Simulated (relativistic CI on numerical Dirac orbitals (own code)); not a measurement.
Sensitivity of the levels of Sg71+ to α and to the nuclear radius

Method of calculation: Dirac-Coulomb-Breit CI, KLI orbitals optimised for each configuration, derivatives by finite differences, unscaled Slater integrals, QED left out (own radial code, finite nucleus).

CI space (outside the closed core [Ar] 3d10): 4s2.4p5, 4s2.4p4.4d, 4s.4p6, 4s2.4p3.4d2, 4s2.4p4.4f, 4s.4p5.4d, 4s2.4p3.4f2, 4s.4p5.4f. Levels of other configurations are missing.

With x = (α/α₀)² − 1 an excitation energy changes as ω = ω₀ + qx; K = 2q/ω₀ is the relative enhancement. Terms are leading LS components, so labels can repeat. The field-shift factor is F = δν/δ⟨r²⟩ for the transition from the lowest level.

Lowest level 4s2.4p5 2P°_3/2.

| Level | ω₀ (cm⁻¹) | q (cm⁻¹) | K | F (GHz/fm²) |
| --- | --- | --- | --- | --- |
| 4s2.4p4.4d 2D_3/2 | 2223060 | 180700 | 0.163 | 280 |
| 4s2.4p4.4d 4D_5/2 | 2272054 | 190900 | 0.168 | 279 |
| 4s2.4p4.4d 4P_1/2 | 2277933 | 190600 | 0.167 | 244 |
| 4s2.4p4.4d 2F_7/2 | 2285860 | 178900 | 0.157 | 273 |
| 4s2.4p4.4d 2D_3/2 | 2410888 | 190700 | 0.158 | 284 |
| 4s2.4p4.4d 2F_7/2 | 3251306 | 1.254e+06 | 0.771 | 466 |
| 4s2.4p4.4d 4F_9/2 | 3261451 | 1.252e+06 | 0.768 | 462 |
| 4s2.4p4.4d 2P_1/2 | 3336151 | 1.274e+06 | 0.764 | 339 |
| 4s2.4p4.4d 2D_5/2 | 3447492 | 1.26e+06 | 0.731 | 485 |
| 4s2.4p4.4d 2P_3/2 | 3532680 | 1.276e+06 | 0.722 | 468 |
| 4s2.4p4.4d 2D_5/2 | 3579249 | 1.28e+06 | 0.715 | 446 |
| 4s2.4p3.4d2 4F°_3/2 | 4479710 | 394200 | 0.176 | 496 |
| 4s2.4p3.4d2 2F°_5/2 | 4532028 | 403400 | 0.178 | 476 |

At this charge energies of transitions that change n are usually good to better than 1 %, and those within a shell (Δn = 0) to a few per cent.
